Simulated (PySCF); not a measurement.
Intended: glyoxal (C2H2O2), singlet, geometry from GFN2-xTB, SCAN/6-31G* (PySCF).

The PySCF input:
```python
from pyscf import gto, scf, dft

mol = gto.Mole()
mol.atom = '''
Cc     0.02026430    0.75833993    0.00748046
C    -0.02026430   -0.75833993   -0.00748046
O     1.03960208    1.38537393    0.03158832
H    -0.97907997    1.22841153   -0.00597192
O    -1.03960208   -1.38537393   -0.03158832
H     0.97907997   -1.22841153    0.00597192
'''
mol.basis = '6-31g*'
mol.charge = 0
mol.spin = 0
mol.verbose = 4
mol.build()

mf = dft.RKS(mol)
mf.xc = 'scan'
mf.kernel()
```

Output, abridged:

```
Traceback (most recent call last):
  File "input.py", line 16, in <module>
  File "site-packages/pyscf/gto/mole.py", line 2558, in build
  File "site-packages/pyscf/gto/mole.py", line 394, in format_atom
  File "site-packages/pyscf/gto/mole.py", line 394, in <listcomp>
  File "site-packages/pyscf/gto/mole.py", line 373, in str2atm
  File "site-packages/pyscf/data/elements.py", line 1218, in _atom_symbol
RuntimeError: Unsupported atom symbol CC
```

**Question.** Why isn't this the intended calculation, and what should change?

**Answer.** The element symbol of atom 1 was typed as Cc. The program stops before any SCF cycle: `RuntimeError: Unsupported atom symbol CC`. Mend: type C.
```diff
 mol.atom = '''
-Cc     0.02026430    0.75833993    0.00748046
-C    -0.02026430   -0.75833993   -0.00748046
-O     1.03960208    1.38537393    0.03158832
-H    -0.97907997    1.22841153   -0.00597192
-O    -1.03960208   -1.38537393   -0.03158832
-H     0.97907997   -1.22841153    0.00597192
+    C     0.020264    0.758340    0.007480
+    C    -0.020264   -0.758340   -0.007480
+    O     1.039602    1.385374    0.031588
+    H    -0.979080    1.228412   -0.005972
+    O    -1.039602   -1.385374   -0.031588
+    H     0.979080   -1.228412    0.005972
 '''
```
The mended run converges to -227.72114 Eh.
